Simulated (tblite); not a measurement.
Species: C6H13NSi2.
SMILES with atom numbers: `[CH3:1][CH2:2][Si@@H:3]1[CH2:4][SiH2:5][C@H:6]1[CH2:7][C:8]#[N:9]` (hydrogens: H10, H11, H12 on C1; H13, H14 on C2; H15 on Si3; H16, H17 on C4; H18, H19 on Si5; H20 on C6; H21, H22 on C7)

Structure used (GFN2-xTB), in Å, numbered top down from 1:
```xyz
22
C6H13NSi2 angstrom
C     -3.085   -0.760   -0.071
C     -1.690   -0.893   -0.666
Si    -0.370    0.020    0.345
C     -0.356    1.942    0.237
Si     1.433    1.982   -0.446
C      1.370    0.059   -0.489
C      2.487   -0.678    0.254
C      2.206   -2.087    0.271
N      1.941   -3.200    0.252
H     -3.113   -1.176    0.933
H     -3.379    0.286   -0.011
H     -3.820   -1.287   -0.678
H     -1.426   -1.950   -0.728
H     -1.700   -0.515   -1.690
H     -0.329   -0.467    1.731
H     -0.492    2.455    1.185
H     -1.094    2.357   -0.444
H      1.621    2.619   -1.749
H      2.428    2.483    0.505
H      1.343   -0.325   -1.512
H      3.456   -0.520   -0.229
H      2.557   -0.324    1.286
```

Level: GFN2-xTB in tblite, geometry and Hessian alike; calculated harmonic values, unscaled, isolated species. Against measured fundamentals such values can be off by several per cent, at times by over 20. Modes of hydrogen on silicon can be 10 to 20 % off. One conformer, not necessarily the lowest.

Harmonic wavenumbers (cm⁻¹): 28.1, 44.1, 58.8, 88.4, 114.5, 148.6, 208.1, 232.8, 265.0, 289.5, 349.5, 384.0, 441.1, 482.7, 519.4, 565.6, 598.9, 613.5, 641.2, 680.2, 688.6, 725.7, 737.1, 752.1, 770.5, 796.2, 907.8, 928.5, 979.5, 988.4, 1020.5, 1052.2, 1079.9, 1083.7, 1091.5, 1121.4, 1238.7, 1242.6, 1291.0, 1299.6, 1419.0, 1438.8, 1461.0, 1477.4, 1511.1, 1513.0, 2206.6, 2241.7, 2262.4, 2404.3, 2930.8, 2947.5, 2960.0, 2969.7, 2985.9, 3010.3, 3015.0, 3022.2, 3030.1, 3039.3.

A = 1170, B = 996.3, C = 579.8 MHz; mass 155.059 u (most abundant isotopes); point group C1, symmetry number 1.

Task: Zero-point energy?

Result: ½Σν̃ = 37198 cm⁻¹ = 444.99 kJ/mol.

Task: Give the ideal-gas entropy at 400 K and 1 bar in the rigid-rotor, harmonic-oscillator model (classical rotation).

Result: Translation 177.87, rotation 131.46, vibration 228.52: S = 537.8 J/(mol K).

Task: And Cp and H(400 K) − H(0)?

Result: Cp = 249.28 J/(mol K), of which vibrations give 216.02 (their classical limit is 60 R = 498.9); H(400 K) − H(0) = 58.57 kJ/mol without the zero-point energy, 45.27 from vibrations.

Task: How do the functions run with temperature in this model?

Result: 
```tsv
T (K)	S (J/(mol K))	Cp (J/(mol K))	H − H(0) (kJ/mol)	G − H(0) (kJ/mol)	ln q(vib)
50	267.0	67.4	2.48	-10.87	1.26
100	322.1	94.1	6.53	-25.68	3.23
298.15	471.9	200.3	35.60	-105.10	10.37
373.15	520.9	237.2	52.04	-142.35	12.96
500	597.9	288.7	85.54	-213.39	17.23
750	729.4	359.5	167.23	-379.80	25.19
1000	839.6	406.2	263.31	-576.31	32.45
```

q(vib) and H(0) count from the zero-point level.

Task: What must be added to the electronic energy to get the Gibbs energy at 400 K and 1 bar?

Result: ZPE + [H(400 K) − H(0)] − T·S = 444.99 + 58.57 − 215.14 = 288.42 kJ/mol.

Task: Blend soft modes into free rotors: weight 1/[1 + (100 cm⁻¹/ν̃)⁴] for the oscillator and the rest for a rotor with moment μB/(μ + B), μ = h/(8π²ν), B = 10⁻⁴⁴ kg m². What vibrational entropy results?

Result: 203.46 J/(mol K) in place of 228.52, which changes −T·S at 400 K by +10.02 kJ/mol.

Task: Which modes carry the vibrational entropy at 400 K?

Result: 28.1 cm⁻¹: 27.37; 44.1 cm⁻¹: 23.63; 58.8 cm⁻¹: 21.25; 88.4 cm⁻¹: 17.88; 114.5 cm⁻¹: 15.75; 148.6 cm⁻¹: 13.62 J/(mol K); the other 54 give 109.02 together.

Hindered rotation and anharmonicity are outside this model. Other conformers, if any are populated, would add a mixing term that is left out. The structure is chiral; the term R ln 2 for an equal mix with its mirror image is left out.

The GFN2-xTB harmonic vibrations run behind this (22 atoms in its input) took 1.3 s of wall time on one thread of Arm Neoverse V1. The host was shared with other jobs.
